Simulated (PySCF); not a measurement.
Isomers of C2H6O2Si, mass 90.014 u with the commonest isotopes. Level of theory: PySCF, PBE0-D3(BJ)/def2-SVP geometry optimisation, gas phase. One conformer each, none proved a minimum here; rigid rotors.

Task: Order these by rotational constant B, smallest first.
A. `[O:1]=[CH:2][O:3][CH2:4][SiH3:5]` with O1–C2–O3–C4 0°, C2–O3–C4–Si5 -1°
B. `[CH2:1]1[CH2:2][O:3][SiH2:4][O:5]1` with O5–C1–C2–O3 -35°, C1–C2–O3–Si4 26°, C2–O3–Si4–O5 -10°, O3–Si4–O5–C1 -11°
C. `[OH:1][Si@H:2]1[CH2:3][CH2:4][O:5]1` with H–O1–Si2–C3 -50°
D. `[CH2:1]=[CH:2][O:3][SiH2:4][OH:5]` with C1–C2–O3–Si4 27°, C2–O3–Si4–O5 -68°, O3–Si4–O5–H 179°

Result: D (2888 MHz), A (3302 MHz), C (3370 MHz), B (4906 MHz).

Task: Order these by dipole moment, largest first.
A. `[OH:1][Si@H:2]1[CH2:3][CH2:4][O:5]1` with H–O1–Si2–C3 -50°
B. `[CH2:1]=[CH:2][O:3][SiH2:4][OH:5]` with C1–C2–O3–Si4 27°, C2–O3–Si4–O5 -68°, O3–Si4–O5–H 179°
C. `[CH2:1]1[CH2:2][O:3][SiH2:4][O:5]1` with O5–C1–C2–O3 -35°, C1–C2–O3–Si4 26°, C2–O3–Si4–O5 -10°, O3–Si4–O5–C1 -11°

Result: A (2.23 D), B (1.92 D), C (1.08 D).

Task: Order these by radius of gyration √(Σ m r²/M), largest first.
A. `[OH:1][Si@H:2]1[CH2:3][CH2:4][O:5]1` with H–O1–Si2–C3 -50°
B. `[CH2:1]1[CH2:2][O:3][SiH2:4][O:5]1` with O5–C1–C2–O3 -35°, C1–C2–O3–Si4 26°, C2–O3–Si4–O5 -10°, O3–Si4–O5–C1 -11°
C. `[O:1]=[CH:2][O:3][CH2:4][SiH3:5]` with O1–C2–O3–C4 0°, C2–O3–C4–Si5 -1°
D. `[CH2:1]=[CH:2][O:3][SiH2:4][OH:5]` with C1–C2–O3–Si4 27°, C2–O3–Si4–O5 -68°, O3–Si4–O5–H 179°

Result: D (1.608 Å), C (1.574 Å), A (1.468 Å), B (1.379 Å).

| SMILES | point group | Ia (u·Å²) | Ib (u·Å²) | Ic (u·Å²) | κ | μa (D) | μb (D) | μc (D) |
| --- | --- | --- | --- | --- | --- | --- | --- | --- |
| C=CO[SiH2]O | C1 | 68.24 | 174.99 | 222.23 | -0.76 | 1.45 | 0.55 | 1.12 |
| O[Si@H]1CCO1 | C1 | 62.32 | 149.98 | 175.52 | -0.81 | 0.87 | 1.62 | 1.27 |
| O=COC[SiH3] | Cs | 74.60 | 153.05 | 218.27 | -0.56 | 1.07 | 1.66 | 0.00 |
| C1CO[SiH2]O1 | C2 | 75.89 | 103.01 | 163.54 | 0.02 | 1.08 | 0.00 | 0.01 |

Run times: 4 timed runs behind this (PBE0-D3(BJ)/def2-SVP geometry optimisation; inputs of 11 atoms) took 26 to 52 s of wall time each, on one thread of Arm Neoverse N1 or Arm Neoverse V2 (where recorded). Some hosts were shared with other jobs.
